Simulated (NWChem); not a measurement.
BAsH₆; SMILES of its parts B.[AsH3]

```xyz
8

B      0.0000     0.0000    -1.6954
H      0.8854     0.7938    -1.9632
H      0.2448    -1.1637    -1.9632
H     -1.1302     0.3699    -1.9632
As     0.0000     0.0000     0.3554
H      1.2564    -0.4157     1.0829
H     -0.9882    -0.8803     1.0829
H     -0.2682     1.2960     1.0829
```
Atoms are numbered in this order, from 1.

Results from NWChem. STO-3G and 3-21G are far too small for this property and stand as cheap habits. Geometry: optimised at PBE0/def2-SVP. GIAO values for the isolated, static molecule; σ is the absolute isotropic shielding, δ = σ(reference) − σ with the isolated reference molecule computed at the same levels (11B: boron trifluoride, 1H: tetramethylsilane).

For level KT2/pcSseg-1:

```
Property      Value
-----------  ------
δ B1 (ppm)    -53.9
δ H2 (ppm)     1.50
σ As5 (ppm)  1637.5
δ H6 (ppm)     4.11
```

Task: What are these values for level Hartree-Fock/STO-3G?

Result: The δ B1 (ppm) is -44.3. The δ H2 (ppm) is 0.32. The σ As5 (ppm) is 2553.9 and the δ H6 (ppm) comes out as 1.76.
